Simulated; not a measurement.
All-electron atom: the barium ion Ba36+ in [Ne] 3s1.75 3p6 3d2 4d0.25 (fractional occupations, a model configuration). All-electron calculation, scalar-relativistic Kohn-Sham, SCAN, spin-polarised, spherical densities, finite nucleus; open shells are filled with parallel spins first (spin-orbit coupling, left out, can overturn this in heavy ions); meta-GGA in the generalised Kohn-Sham scheme; Fermi nuclear charge, rms radius 4.8378 fm. Program: a radial shooting solver on a logarithmic mesh with Libxc functionals.

Local quantities along the radius. ELF = 1/(1 + alpha^2) is the electron localisation function; alpha = (tau - tau_W)/tau_unif compares the Pauli kinetic energy density with that of the uniform gas (summed over spins). tau is taken from the large components.

r (bohr)	ELF	alpha
0.002064	0.999	0.02614
0.002624	0.999	0.02812
0.003336	0.999	0.03120
0.00424	0.999	0.03592
0.00539	0.998	0.04324
0.006798	0.997	0.05444
0.008642	0.995	0.07365
0.01099	0.989	0.1078
0.01397	0.971	0.1726
0.01775	0.916	0.3036
0.02239	0.762	0.5589
0.02846	0.492	1.016
0.03618	0.334	1.412
0.046	0.398	1.229
0.05848	0.625	0.7744
0.07375	0.780	0.5316
0.09375	0.776	0.5368
0.1192	0.493	1.015
0.1515	0.206	1.962
0.1926	0.409	1.201
0.2448	0.770	0.5471
0.3088	0.817	0.4731
0.3925	0.582	0.8483
0.499	0.083	3.320
0.6344	0.010	9.773
0.8064	0.003	17.24
1.017	0.000	56.45
1.293	0.000	448.3

On this mesh the ELF has minima near r = 0.036, 0.15 bohr, which separate the shells, and maxima near 0.0010 (1.00), 0.083 (0.80), 0.27 (0.82).

Self-consistent cycle (total energy in hartree, residual of the potential): 1: -7101.320678, 7e+01; 2: -7117.564958, 4e+01; 3: -7130.684905, 3e+00; 4: -7130.702494, 2e+00; 5: -7130.727895, 6e-02; 6: -7130.727911, 5e-03; 7: -7130.727956, 2e-03; 8: -7130.727961, 1e-04; 9: -7130.727960, 2e-05; 10: -7130.727960, 7e-06; 11: -7130.727960, 3e-06.

The calculation behind this took 0.17 s (wall time) on one thread (processor not recorded).
